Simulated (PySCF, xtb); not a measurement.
C4H4ClF, SMILES C=C/C=C(\F)Cl.

xtb 6.7.1 with GFN2-xTB at its own geometry gives an orbital gap of 3.45 eV and a dipole moment of 2.02 D.

Geometry: r2SCAN-D4/def2-SVP. The values are those of a single conformer.

Task: What does PBE/def2-TZVP in PySCF give? (An estimate is asked for; the answer gives what the named calculation found.)

Result: gap 3.64 eV (levels -5.68 and -2.04 eV), dipole 0.94 D.
